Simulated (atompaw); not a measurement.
# Scattering properties, PAW (atompaw) potential for carbon

```json
{
  "Element": "carbon",
  "Generator": "atompaw 4.2.0.5",
  "Type": "PAW",
  "Functional": "PBE",
  "Relativity": "non-relativistic",
  "Frozen core": "[He]",
  "Valence charge": "4",
  "Reference configuration": "2s2 2p2",
  "Partial waves": "2s (bound): rc 1.35 bohr; 2s channel at 0.85 Ry: rc 1.35 bohr; 2p (bound): rc 2.70 bohr; 2p channel at 0.9 Ry: rc 2.70 bohr; 3d channel at 0.4 Ry: rc 2.70 bohr",
  "Local potential": "bessel scheme, radius 1.85 bohr",
  "Core correction": "smooth core density matched at 2.58 bohr",
  "Augmentation charge": "sinc compensation charge, radius 2.15 bohr; PAW radius 2.70 bohr; waves and projectors: custom polynom vanderbiltortho"
}
```

The phase is arctan(r·u′/u) with u = r·R(r), unwrapped; energies in Ry, scanned from -3 to 5 Ry. A pole is an energy at which the radial function vanishes at the test radius. The pseudo phase is shifted by a multiple of π to meet the all-electron one at the reference energy, and phase errors are pseudo minus all-electron; the curves can meet again beyond the range given. Levels narrower than the energy grid can be missing from the lists of poles.

```csv
channel,radius (bohr),reference energy (Ry),"poles, all-electron","poles, pseudo",unbroken range about the reference energy with phases within 0.05 rad,phase error 1 Ry above the reference energy (rad)
s,2.71,-1.01,"-0.74, 4.30","-0.74, 4.31",the whole range,+0.000
p,2.71,-0.39,"-0.05, 4.17",-0.05,below 1.6,+0.001
d,2.71,0.40,2.85,3.04,below 3.6,+0.027
```

Phases in the s channel:

```
E (Ry)  all-electron  pseudo
 -3.00         1.329   1.329
 -2.52         1.295   1.295
 -2.04         1.233   1.234
 -1.56         1.064   1.064
 -1.08        -0.817  -0.817
 -0.60        -1.649  -1.649
 -0.12        -1.799  -1.799
  0.36        -1.928  -1.928
  0.84        -2.143  -2.143
  1.32        -2.717  -2.717
  1.80        -3.818  -3.817
  2.28        -4.319  -4.319
  2.76        -4.505  -4.504
  3.24        -4.599  -4.599
  3.72        -4.660  -4.659
  4.20        -4.704  -4.704
  4.68        -4.742  -4.741
```

The atompaw run behind this needed 0.44 s on one thread (processor not recorded).
